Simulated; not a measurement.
**Nudged elastic band run: CH6ClNSSi**

Input:

```yaml
crystal:
  periodic: [false, false, false]
  atoms:
    - { symbol: "N", position_ang: [0.164653, 1.077578, 1.047815] }
    - { symbol: C, position_ang: [-0.209248, -0.214911, 0.490517] }
    - { symbol: S, position_ang: [0.843872, -1.552874, 1.160068] }
    - { symbol: Si, position_ang: [-0.103955, -0.319993, -1.411583] }
    - { symbol: Cl, position_ang: [-1.186934, 1.318249, -2.111884] }
    - { symbol: H, position_ang: [1.126949, 1.307199, 0.790306] }
    - { symbol: H, position_ang: [-0.435326, 1.808599, 0.657664] }
    - { symbol: H, position_ang: [-1.256984, -0.425322, 0.774476] }
    - { symbol: H, position_ang: [0.515394, -1.348651, 2.458308] }
    - { symbol: H, position_ang: [1.311665, -0.153213, -1.844754] }
    - { symbol: H, position_ang: [-0.704586, -1.55356, -1.990231] }
basis:
  gaussian: { orbitals: def2-SVP }
hamiltonian:
  xc: r2scan
neb:
  order_check: false
  images: 7
  f_tol: 0.03
  max_iterations: 54
  final_atoms:
    - { symbol: "N", position_ang: [0.81296409, 1.31209587, 0.94233392] }
    - { symbol: C, position_ang: [0.38739974, 0.08852821, 0.36937947] }
    - { symbol: S, position_ang: [-0.12986479, -1.02249747, 1.59673043] }
    - { symbol: Si, position_ang: [-0.11767463, -0.15050235, -1.3565814] }
    - { symbol: Cl, position_ang: [-2.01605071, 0.65119636, -1.84678825] }
    - { symbol: H, position_ang: [1.79445571, 1.53232787, 0.78914927] }
    - { symbol: H, position_ang: [0.23110688, 2.12214815, 0.73795893] }
    - { symbol: H, position_ang: [0.02295926, -2.26204617, 1.04692964] }
    - { symbol: H, position_ang: [-1.52360349, -1.25630424, 1.68939956] }
    - { symbol: H, position_ang: [0.83462925, 0.53684441, -2.27431216] }
    - { symbol: H, position_ang: [-0.23082132, -1.60868963, -1.67349742] }
  initial_path:
    images:
      - { positions_ang: [[0.164653, 1.077578, 1.047815], [-0.209248, -0.214911, 0.490517], [0.843872, -1.552874, 1.160068], [-0.103955, -0.319993, -1.411583], [-1.186934, 1.318249, -2.111884], [1.126949, 1.307199, 0.790306], [-0.435326, 1.808599, 0.657664], [-1.256984, -0.425322, 0.774476], [0.515394, -1.348651, 2.458308], [1.311665, -0.153213, -1.844754], [-0.704586, -1.55356, -1.990231]] }
      - { positions_ang: [[0.1880492, 1.09431158, 1.05684091], [-0.23973457, -0.17567609, 0.500127], [0.77437367, -1.52035032, 1.18442501], [-0.11809837, -0.2901551, -1.39505815], [-1.1814172, 1.34526839, -2.13048804], [1.1477747, 1.29878561, 0.80479427], [-0.37904984, 1.85495087, 0.65047377], [-1.13118219, -0.72975174, 0.64957122], [0.49301115, -1.26406184, 2.4887914], [1.27684037, -0.15380843, -1.83595804], [-0.76506693, -1.51641194, -1.95281735]] }
      - { positions_ang: [[0.21144541, 1.11104516, 1.06586682], [-0.27022113, -0.13644119, 0.509737], [0.70487535, -1.48782663, 1.20878201], [-0.13224174, -0.2603172, -1.37853329], [-1.1759004, 1.37228778, -2.14909209], [1.1686004, 1.29037223, 0.81928255], [-0.32277368, 1.90130275, 0.64328355], [-1.00538038, -1.03418149, 0.52466643], [0.47062829, -1.17947268, 2.5192748], [1.24201575, -0.15440385, -1.82716208], [-0.82554786, -1.47926388, -1.9154037]] }
      - { positions_ang: [[0.23484161, 1.12777874, 1.07489273], [-0.3007077, -0.09720628, 0.519347], [0.63537702, -1.45530295, 1.23313902], [-0.14638511, -0.2304793, -1.36200844], [-1.1703836, 1.39930716, -2.16769613], [1.18942609, 1.28195884, 0.83377082], [-0.26649752, 1.94765462, 0.63609332], [-0.87957857, -1.33861123, 0.39976165], [0.44824544, -1.09488352, 2.5497582], [1.20719112, -0.15499928, -1.81836612], [-0.88602879, -1.44211581, -1.87799005]] }
      - { positions_ang: [[0.25823782, 1.14451232, 1.08391865], [-0.33119427, -0.05797138, 0.528957], [0.56587869, -1.42277926, 1.25749603], [-0.16052848, -0.2006414, -1.34548359], [-1.1648668, 1.42632655, -2.18630018], [1.21025179, 1.27354546, 0.84825909], [-0.21022135, 1.9940065, 0.62890309], [-0.75377676, -1.64304097, 0.27485687], [0.42586258, -1.01029436, 2.5802416], [1.1723665, -0.1555947, -1.80957017], [-0.94650971, -1.40496775, -1.8405764]] }
      - { positions_ang: [[0.39691939, 1.18640821, 1.04852246], [-0.15154576, -0.02134648, 0.48906262], [0.39194282, -1.32270882, 1.34230463], [-0.14981502, -0.18810664, -1.34825804], [-1.37766278, 1.232544, -2.10142219], [1.35630277, 1.33824106, 0.83348164], [-0.09988929, 2.02604191, 0.65616705], [-0.55959276, -1.79779227, 0.46787506], [-0.06150393, -1.07179683, 2.35753109], [1.08793219, 0.01751508, -1.92575566], [-0.76758762, -1.45589822, -1.79880665]] }
      - { positions_ang: [[0.53560095, 1.2283041, 1.01312628], [0.02810274, 0.01527842, 0.44916824], [0.21800695, -1.22263837, 1.42711323], [-0.13910156, -0.17557188, -1.35103249], [-1.59045876, 1.03876145, -2.01654421], [1.50235375, 1.40293667, 0.81870418], [0.01044276, 2.05807732, 0.68343101], [-0.36540875, -1.95254357, 0.66089325], [-0.54887045, -1.1332993, 2.13482058], [1.00349788, 0.19062485, -2.04194116], [-0.58866552, -1.50682869, -1.75703691]] }
      - { positions_ang: [[0.67428252, 1.27019998, 0.9777301], [0.20775124, 0.05190331, 0.40927386], [0.04407108, -1.12256792, 1.51192183], [-0.1283881, -0.16303712, -1.35380695], [-1.80325473, 0.84497891, -1.93166623], [1.64840473, 1.46763227, 0.80392672], [0.12077482, 2.09011274, 0.71069497], [-0.17122474, -2.10729487, 0.85391145], [-1.03623697, -1.19480177, 1.91211007], [0.91906357, 0.36373463, -2.15812666], [-0.40974342, -1.55775916, -1.71526716]] }
      - { positions_ang: [[0.81296409, 1.31209587, 0.94233392], [0.38739974, 0.08852821, 0.36937947], [-0.12986479, -1.02249747, 1.59673043], [-0.11767463, -0.15050235, -1.3565814], [-2.01605071, 0.65119636, -1.84678825], [1.79445571, 1.53232787, 0.78914927], [0.23110688, 2.12214815, 0.73795893], [0.02295926, -2.26204617, 1.04692964], [-1.52360349, -1.25630424, 1.68939956], [0.83462925, 0.53684441, -2.27431216], [-0.23082132, -1.60868963, -1.67349742]] }
```

Run as:

```bash
$ dft run input.yaml --threads 2 --pin off --max-ram 3072MiB --backend cpu --events-out ev --progress --plain --runs-dir out
```

Output, in part (warnings, iteration lines):

```
NEB end point (image 0): max|allowed force component| = 1.304e-2 eV/Å (the criterion of neb.relax_end_points is 1.000e-2)
NEB end point (image 8): max|allowed force component| = 1.201e-2 eV/Å (the criterion of neb.relax_end_points is 1.000e-2)
NEB iter   1: max|band force component| = 1.689e1 eV/Å  barrier→ = 6.5779 eV  barrier← = 4.1819 eV  Δτ_max = 0.1990 Å  (305 SCF iters)
NEB iter   2: max|band force component| = 5.642e0 eV/Å  barrier→ = 4.7413 eV  barrier← = 2.3453 eV  Δτ_max = 0.1996 Å  (240 SCF iters)
NEB iter   3: max|band force component| = 2.554e0 eV/Å  barrier→ = 4.0033 eV  barrier← = 1.6073 eV  Δτ_max = 0.1987 Å  (223 SCF iters)
NEB iter   4: max|band force component| = 2.152e0 eV/Å  barrier→ = 3.4363 eV  barrier← = 1.0403 eV  Δτ_max = 0.1962 Å  (221 SCF iters)
NEB iter   5: max|band force component| = 2.006e0 eV/Å  barrier→ = 3.4925 eV  barrier← = 1.0965 eV  Δτ_max = 0.0593 Å  (222 SCF iters)
NEB iter   6: max|band force component| = 1.200e0 eV/Å  barrier→ = 3.3760 eV  barrier← = 0.9800 eV  Δτ_max = 0.0854 Å  (217 SCF iters)
NEB iter   7: max|band force component| = 1.015e0 eV/Å  barrier→ = 3.2677 eV  barrier← = 0.8717 eV  CI = image 3  Δτ_max = 0.1081 Å  (215 SCF iters)
NEB iter   8: max|band force component| = 7.258e-1 eV/Å  barrier→ = 3.3123 eV  barrier← = 0.9163 eV  CI = image 3  Δτ_max = 0.1081 Å  (216 SCF iters)
NEB iter   9: max|band force component| = 4.712e-1 eV/Å  barrier→ = 3.2326 eV  barrier← = 0.8366 eV  CI = image 3  Δτ_max = 0.1331 Å  (217 SCF iters)
NEB iter  10: max|band force component| = 1.108e0 eV/Å  barrier→ = 3.1032 eV  barrier← = 0.7072 eV  CI = image 3  Δτ_max = 0.0679 Å  (216 SCF iters)
NEB iter  11: max|band force component| = 1.190e0 eV/Å  barrier→ = 3.0340 eV  barrier← = 0.6380 eV  CI = image 3  Δτ_max = 0.1338 Å  (214 SCF iters)
NEB iter  12: max|band force component| = 1.423e0 eV/Å  barrier→ = 2.9393 eV  barrier← = 0.5433 eV  CI = image 4  Δτ_max = 0.1975 Å  (220 SCF iters)
NEB iter  13: max|band force component| = 2.228e0 eV/Å  barrier→ = 2.9041 eV  barrier← = 0.5081 eV  CI = image 4  Δτ_max = 0.0999 Å  (224 SCF iters)
NEB iter  14: max|band force component| = 1.271e0 eV/Å  barrier→ = 2.8867 eV  barrier← = 0.4907 eV  CI = image 4  Δτ_max = 0.1004 Å  (214 SCF iters)
NEB iter  15: max|band force component| = 9.289e-1 eV/Å  barrier→ = 2.8641 eV  barrier← = 0.4681 eV  CI = image 4  Δτ_max = 0.1008 Å  (217 SCF iters)
NEB iter  16: max|band force component| = 4.854e-1 eV/Å  barrier→ = 2.8473 eV  barrier← = 0.4513 eV  CI = image 4  Δτ_max = 0.1005 Å  (220 SCF iters)
NEB iter  17: max|band force component| = 5.271e-1 eV/Å  barrier→ = 2.8316 eV  barrier← = 0.4356 eV  CI = image 4  Δτ_max = 0.0502 Å  (218 SCF iters)
NEB iter  18: max|band force component| = 2.418e-1 eV/Å  barrier→ = 2.8242 eV  barrier← = 0.4282 eV  CI = image 4  Δτ_max = 0.0499 Å  (221 SCF iters)
NEB iter  19: max|band force component| = 3.000e-1 eV/Å  barrier→ = 2.8167 eV  barrier← = 0.4207 eV  CI = image 4  Δτ_max = 0.0252 Å  (222 SCF iters)
NEB iter  20: max|band force component| = 2.239e-1 eV/Å  barrier→ = 2.8130 eV  barrier← = 0.4170 eV  CI = image 4  Δτ_max = 0.0252 Å  (226 SCF iters)
NEB iter  21: max|band force component| = 1.835e-1 eV/Å  barrier→ = 2.8094 eV  barrier← = 0.4134 eV  CI = image 4  Δτ_max = 0.0504 Å  (225 SCF iters)
NEB iter  22: max|band force component| = 1.507e-1 eV/Å  barrier→ = 2.8021 eV  barrier← = 0.4061 eV  CI = image 4  Δτ_max = 0.1010 Å  (221 SCF iters)
NEB iter  23: max|band force component| = 3.966e-1 eV/Å  barrier→ = 2.7857 eV  barrier← = 0.3897 eV  CI = image 4  Δτ_max = 0.0502 Å  (219 SCF iters)
NEB iter  24: max|band force component| = 1.949e-1 eV/Å  barrier→ = 2.7765 eV  barrier← = 0.3805 eV  CI = image 4  Δτ_max = 0.1000 Å  (221 SCF iters)
NEB iter  25: max|band force component| = 4.620e-1 eV/Å  barrier→ = 2.7553 eV  barrier← = 0.3593 eV  CI = image 4  Δτ_max = 0.0505 Å  (215 SCF iters)
NEB iter  26: max|band force component| = 2.439e-1 eV/Å  barrier→ = 2.7433 eV  barrier← = 0.3473 eV  CI = image 4  Δτ_max = 0.0997 Å  (218 SCF iters)
NEB iter  27: max|band force component| = 4.937e-1 eV/Å  barrier→ = 2.7166 eV  barrier← = 0.3206 eV  CI = image 4  Δτ_max = 0.0500 Å  (214 SCF iters)
NEB iter  28: max|band force component| = 3.910e-1 eV/Å  barrier→ = 2.7019 eV  barrier← = 0.3059 eV  CI = image 4  Δτ_max = 0.0499 Å  (219 SCF iters)
NEB iter  29: max|band force component| = 2.825e-1 eV/Å  barrier→ = 2.6864 eV  barrier← = 0.2904 eV  CI = image 4  Δτ_max = 0.1012 Å  (208 SCF iters)
NEB iter  30: max|band force component| = 3.237e-1 eV/Å  barrier→ = 2.6543 eV  barrier← = 0.2583 eV  CI = image 4  Δτ_max = 0.2000 Å  (217 SCF iters)
NEB iter  31: max|band force component| = 8.043e-1 eV/Å  barrier→ = 2.5943 eV  barrier← = 0.1983 eV  CI = image 4  Δτ_max = 0.1010 Å  (214 SCF iters)
NEB iter  32: max|band force component| = 8.201e-1 eV/Å  barrier→ = 2.5682 eV  barrier← = 0.1722 eV  CI = image 4  Δτ_max = 0.0502 Å  (217 SCF iters)
NEB iter  33: max|band force component| = 4.571e-1 eV/Å  barrier→ = 2.5571 eV  barrier← = 0.1611 eV  CI = image 4  Δτ_max = 0.1009 Å  (212 SCF iters)
NEB iter  34: max|band force component| = 4.565e-1 eV/Å  barrier→ = 2.5383 eV  barrier← = 0.1424 eV  CI = image 4  Δτ_max = 0.1002 Å  (218 SCF iters)
NEB iter  35: max|band force component| = 4.004e-1 eV/Å  barrier→ = 2.5268 eV  barrier← = 0.1308 eV  CI = image 4  Δτ_max = 0.1002 Å  (215 SCF iters)
NEB iter  36: max|band force component| = 3.346e-1 eV/Å  barrier→ = 2.5253 eV  barrier← = 0.1293 eV  CI = image 4  Δτ_max = 0.2000 Å  (217 SCF iters)
NEB iter  37: max|band force component| = 4.291e-1 eV/Å  barrier→ = 2.5235 eV  barrier← = 0.1275 eV  CI = image 4  Δτ_max = 0.0967 Å  (212 SCF iters)
NEB iter  38: max|band force component| = 3.285e-1 eV/Å  barrier→ = 2.5209 eV  barrier← = 0.1249 eV  CI = image 4  Δτ_max = 0.1000 Å  (219 SCF iters)
NEB iter  39: max|band force component| = 3.005e-1 eV/Å  barrier→ = 2.5206 eV  barrier← = 0.1246 eV  CI = image 4  Δτ_max = 0.1017 Å  (222 SCF iters)
NEB iter  40: max|band force component| = 1.829e-1 eV/Å  barrier→ = 2.5222 eV  barrier← = 0.1263 eV  CI = image 4  Δτ_max = 0.1007 Å  (218 SCF iters)
NEB iter  41: max|band force component| = 2.897e-1 eV/Å  barrier→ = 2.5224 eV  barrier← = 0.1264 eV  CI = image 4  Δτ_max = 0.0502 Å  (212 SCF iters)
NEB iter  42: max|band force component| = 3.204e-1 eV/Å  barrier→ = 2.5218 eV  barrier← = 0.1258 eV  CI = image 4  Δτ_max = 0.0251 Å  (224 SCF iters)
NEB iter  43: max|band force component| = 3.357e-1 eV/Å  barrier→ = 2.5207 eV  barrier← = 0.1247 eV  CI = image 4  Δτ_max = 0.0502 Å  (223 SCF iters)
NEB iter  44: max|band force component| = 4.941e-1 eV/Å  barrier→ = 2.5195 eV  barrier← = 0.1235 eV  CI = image 4  Δτ_max = 0.0501 Å  (212 SCF iters)
NEB iter  45: max|band force component| = 6.558e-1 eV/Å  barrier→ = 2.5168 eV  barrier← = 0.1208 eV  CI = image 4  Δτ_max = 0.1009 Å  (222 SCF iters)
NEB iter  46: max|band force component| = 9.616e-1 eV/Å  barrier→ = 2.5123 eV  barrier← = 0.1163 eV  CI = image 4  Δτ_max = 0.2000 Å  (213 SCF iters)
NEB iter  47: max|band force component| = 1.129e0 eV/Å  barrier→ = 2.5263 eV  barrier← = 0.1303 eV  CI = image 4  Δτ_max = 0.1010 Å  (231 SCF iters)
NEB iter  48: max|band force component| = 1.221e0 eV/Å  barrier→ = 2.5252 eV  barrier← = 0.1292 eV  CI = image 4  Δτ_max = 0.2000 Å  (220 SCF iters)
NEB iter  49: max|band force component| = 1.615e0 eV/Å  barrier→ = 2.5198 eV  barrier← = 0.1238 eV  CI = image 4  Δτ_max = 0.1001 Å  (238 SCF iters)
NEB iter  50: max|band force component| = 1.336e0 eV/Å  barrier→ = 2.5193 eV  barrier← = 0.1234 eV  CI = image 4  Δτ_max = 0.2000 Å  (216 SCF iters)
NEB iter  51: max|band force component| = 1.835e0 eV/Å  barrier→ = 2.5190 eV  barrier← = 0.1230 eV  CI = image 4  Δτ_max = 0.0993 Å  (224 SCF iters)
NEB iter  52: max|band force component| = 1.133e0 eV/Å  barrier→ = 2.5217 eV  barrier← = 0.1257 eV  CI = image 4  Δτ_max = 0.2000 Å  (216 SCF iters)
NEB iter  53: max|band force component| = 5.818e-1 eV/Å  barrier→ = 2.5228 eV  barrier← = 0.1268 eV  CI = image 4  Δτ_max = 0.1885 Å  (227 SCF iters)
NEB iter  54: max|band force component| = 3.010e-1 eV/Å  barrier→ = 2.5198 eV  barrier← = 0.1238 eV  CI = image 4  Δτ_max = 0.1992 Å  (216 SCF iters)
Error: NEB band did not converge after 54 iterations: max|band force component| = 3.01e-1 eV/Å (threshold 3.0e-2); raise `neb.max_iterations` in a new run, which can start from the last band evaluated (`neb.initial_path`, with `crystal.atoms` and `neb.final_atoms` set to its first and last images), …
```

The run ended unconverged. The band didn't meet its force threshold, so its energies are provisional: the largest band force was still 0.30 eV/Å, and over the last iterations the top stayed at 2.52 eV. Neighbouring images lie up to 2.5 Å apart, so the band is torn or far too coarse. The orbitals stay closed-shell, which can raise the energy where a bond breaks towards radicals; this wasn't checked here.

Final band (atoms are numbered from 1 in the order of the input):

```
image  path coordinate (Å)  energy (kJ/mol)  C2–H8 (Å)  S3–H8 (Å)
    0                 0.00              0.0       1.11       2.42
    1                 2.47            197.2       1.26       1.80
    2                 4.94            190.4       3.63       1.35
    3                 7.40              0.8       2.53       1.35
    4                 9.87            243.1       2.90       1.44
    5                10.49            238.8       2.70       1.42
    6                11.11            234.6       2.56       1.38
    7                11.73            231.9       2.49       1.37
    8                12.35            231.2       2.47       1.36
```

The run took 26 min on 2 threads of Intel(R) Xeon(R) Platinum 8488C (Sapphire Rapids) (shared host), peak memory 0.23 GiB.
